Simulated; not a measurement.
Reactions of C$_{4}$H$_{6}$Si, SMILES `C#CC=C[SiH3]`.

Program: an electronic-structure code. Geometries: PBE0-D4/def2-TZVP. ΔE: electronic, gas phase. CCSD(T)/CBS is the MP2 limit (def2-TZVPP, def2-QZVPP) plus CCSD(T) − MP2 in def2-TZVPP, frozen cores. This one scheme is used for every species. Double bonds are as drawn, so ΔE can hold a change between cis and trans. Functionals use def2-TZVPP. Elements past krypton have def2 core potentials. For As, Br, Mg, Sb, Se outer-core shells are correlated without core-valence functions, which leaves a few kJ/mol of doubt a bond. Scalar relativity is left out up to krypton. Each species was taken in one conformer, which may not be the lowest.

| reaction | PBE-D4 (eV) | CCSD(T)/CBS(def2) (eV) |
| --- | --- | --- |
| `C#C/C=C\[SiH3]` + `CO[SiH](O)Br` → `CO[SiH](Br)O[SiH3]` + `C#CC=C` | -0.91 | -1.10 |
| `C#C/C=C\[SiH3]` + `NC(=O)S` → `O=C(S)N[SiH3]` + `C#CC=C` | -0.45 | -0.58 |
| `C#C/C=C\[SiH3]` + BH₃ → `B/C=C/[SiH3]` + acetylene | -0.27 | -0.35 |
| `C#C/C=C\[SiH3]` + `[SiH3][SeH]` → `C#C[Se][SiH3]` + `C=C[SiH3]` | 0.39 | 0.33 |
| `C#C/C=C\[SiH3]` + `CN[SiH2]F` → `C#CN(C)[SiH2]F` + `C=C[SiH3]` | 0.44 | 0.46 |
| `C#C/C=C\[SiH3]` + `[NH2][AlH][SeH]` → `[SiH3][NH][AlH][SeH]` + `C#CC=C` | -0.49 | -0.59 |
| `C#C/C=C\[SiH3]` + H₂O → `O/C=C/[SiH3]` + acetylene | 0.43 | 0.46 |
| `C#C/C=C\[SiH3]` + arsine → `[SiH3][AsH2]` + `C#CC=C` | -0.36 | -0.33 |
| `C#C/C=C\[SiH3]` + `[OH][Mg][Cl]` → `[SiH3][O][Mg][Cl]` + `C#CC=C` | -1.09 | -1.27 |
| `C#C/C=C\[SiH3]` + `[F][SbH][F]` → `[F][Sb]([F])[SiH3]` + `C#CC=C` | -0.32 | -0.24 |

Largest T1 diagnostic: 0.015, for `NC(=O)S`.

Wall-clock times of runs on species here (3 to 13 atoms): PBE-D4/def2-TZVPP single point (24 runs), 0.25 to 8 s each on 2 to 4 threads, plus one NVIDIA H100 GPU for one of the runs; PBE0-D4/def2-TZVP vibrational analysis (18 runs), 0.8 s to 3.2 min each on 2 to 4 threads. They ran on various AMD EPYC, Arm Neoverse and Intel Xeon processors (where recorded). Some hosts and some GPUs were shared with other jobs. The program was a development build.
